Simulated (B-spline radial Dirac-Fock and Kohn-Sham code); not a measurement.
Relativistic shifts of the levels of Bk⁵⁸⁺

System: the Bk⁵⁸⁺ ion, [Kr] 4d3.

Both columns are ΔSCF binding energies of the configuration average from a radial atomic solver: non-relativistic Hartree-Fock with a point nucleus, and Dirac-Fock with a finite nucleus and the Coulomb interaction alone, averaged over the two j levels with weights 2j+1.

```tsv
shell	Hartree-Fock (eV)	Dirac-Fock (eV)	shift (eV)	shift (%)
1s	116050.4	135775.3	+19724.84	+17.00
2s	23176.9	28715.8	+5538.87	+23.90
2p	22544.2	24491.9	+1947.64	+8.64
3s	8268.3	9780.0	+1511.68	+18.28
3p	7967.5	8575.8	+608.35	+7.64
3d	7419.5	7427.7	+8.25	+0.11
4s	4027.9	4561.9	+534.01	+13.26
4p	3878.7	4106.7	+227.92	+5.88
4d	3641.1	3667.5	+26.40	+0.73
```

Relativity binds 1s, 2s, 2p, 3s, 3p, 3d, 4s, 4p, 4d more strongly, among those listed most of all 2s in relative terms.

Values without a named source are computed, but for edge energies of neutral atoms, which are taken from tables.
